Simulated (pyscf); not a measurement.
O=Mo(OH)(F)(F)–O–SiH₃ -> O=Mo(=O)(F)–F + silanol (HO–SiH₃), an elimination (singlet surface; H–O, Mo–O broken, H–O formed). Single points on ωB97X-D3(BJ)/def2-SVP structures (PySCF, gas phase). Energies in kcal/mol from the reactant's lowest minimum found.

AM1 to PM7: differences of heats of formation from MOPAC, which are fitted to 298 K values and so differ in kind from electronic energies by zero-point and thermal terms. 

**Question.** Quick PM7 single points give ΔE‡ = 44.8 kcal/mol and ΔE = +33.1 kcal/mol. What does ωB97M-D3(BJ)/def2-TZVP give, and how far is the quick result from it?

**Answer.** ωB97M-D3(BJ)/def2-TZVP gives ΔE‡ = 22.6 kcal/mol and ΔE = +8.7 kcal/mol. PM7 lies 22.2 kcal/mol over it in the barrier and 24.4 kcal/mol over it in the reaction energy, so on this step it does not hold to within 3.0 kcal/mol. ωB97M-D3(BJ)/def2-TZVP has limits of its own. On the product side the descent ends in an adduct with a Mo–O contact, 14.8 kcal/mol under the separated species and 25.6 kcal/mol under the saddle at ωB97X-D3(BJ)/def2-TZVP. What is counted as broken (Mo–O) persists as a longer contact in the product adduct; parting that adduct is a step of its own. Another saddle between the same species, by other bonds, lies lower (13.6 kcal/mol against 22.6 kcal/mol at ωB97M-D3(BJ)/def2-TZVP). In the def2 sets elements past Kr carry core potentials, without spin-orbit coupling.
